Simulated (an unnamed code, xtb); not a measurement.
## A geometry optimisation of CH2AlClF with r2SCAN-D4/def2-SVP

The starting geometry of this gas-phase doublet was built from a drawn formula by distance geometry and a force field; its bonds are those of `F[C@H]([AlH])Cl`.

```xyz
6

C    -0.8058    0.9611    1.0571
Al   -2.2956    1.3665    2.2349
Cl   -0.9181   -0.6913    0.3961
F     0.3902    1.0899    1.7947
H    -0.7703    1.6678    0.2011
H    -2.0707    1.7309    3.7600
```

Task: Predict what becomes of its bonds when it is optimised with r2SCAN-D4/def2-SVP.

Result: A new bond forms, giving a structure with Cl3 bridging Al2 and C1, given below by its coordinates. Distances that change by over a tenth: C1–Cl3 (1.78 → 2.02 Å). Contacts that close: Al2–Cl3 (3.08 → 2.42 Å).

The energy falls by 0.42 eV over 11 steps:

```csv
step,E − E(last) (eV)
1,0.416
2,0.311
3,0.222
4,0.138
5,0.044
7,0.005
8,0.002
9,0.000
10,0.000
11,0.000
```

Final geometry (Å):

```json
{"atom": "C", "x (Å)": "-0.6496", "y (Å)": "1.3278", "z (Å)": "1.0520"}
{"atom": "Al", "x (Å)": "-2.3496", "y (Å)": "1.3654", "z (Å)": "2.1149"}
{"atom": "Cl", "x (Å)": "-1.3701", "y (Å)": "-0.5547", "z (Å)": "1.0070"}
{"atom": "F", "x (Å)": "0.5577", "y (Å)": "1.3073", "z (Å)": "1.6173"}
{"atom": "H", "x (Å)": "-0.5390", "y (Å)": "1.5022", "z (Å)": "-0.0319"}
{"atom": "H", "x (Å)": "-2.1197", "y (Å)": "1.1769", "z (Å)": "3.6848"}
```

From the same start GFN2-xTB reaches the same bonding as this run.

The end wasn't checked by frequencies. Open shells are spin-unrestricted. Run with the unnamed code, 82 s on 1 thread of Intel(R) Xeon(R) Platinum 8259CL CPU @ 2.50GHz (Skylake/Cascade Lake) (shared host).
